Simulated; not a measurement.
Correlation energies from several functionals, in hartree. Species: Og [Rn] 5f14 6d10 7s2 7p6; Pt76+ [He]. Calculated with a radial shooting solver on a logarithmic mesh with Libxc functionals: non-relativistic Kohn-Sham, r2SCAN, spin-polarised, spherical densities, point nucleus; meta-GGA in the generalised Kohn-Sham scheme. Every spin shell is full or empty, so the densities are truly spherical. Functionals are evaluated on that one density, not self-consistently.

| functional | Og | Pt76+ |
|---|---|---|
| PW92 | -12.885 | -0.32405 |
| VWN5 | -12.933 | -0.32456 |
| PZ | -12.907 | -0.32594 |
| Chachiyo | -12.760 | -0.32354 |
| PBE | -7.8600 | -0.048172 |
| PBEsol | -8.7236 | -0.063137 |
| LYP | -6.5797 | -0.050528 |
| P86 | -8.7862 | -0.29833 |
| PW91 | -8.3917 | -0.080314 |
| AM05 | -12.235 | -0.28220 |
| revTPSS | -7.9088 | -0.050944 |
| SCAN | -7.9012 | -0.045982 |
| r2SCAN | -7.9053 | -0.045982 |
| B95 | -9.8526 | -0.11709 |
| Tao-Mo | -7.7231 | -0.033582 |

Of two timed runs behind this, the shorter took 0.06 s of wall time and the longer 0.37 s, on one thread (processor not recorded).
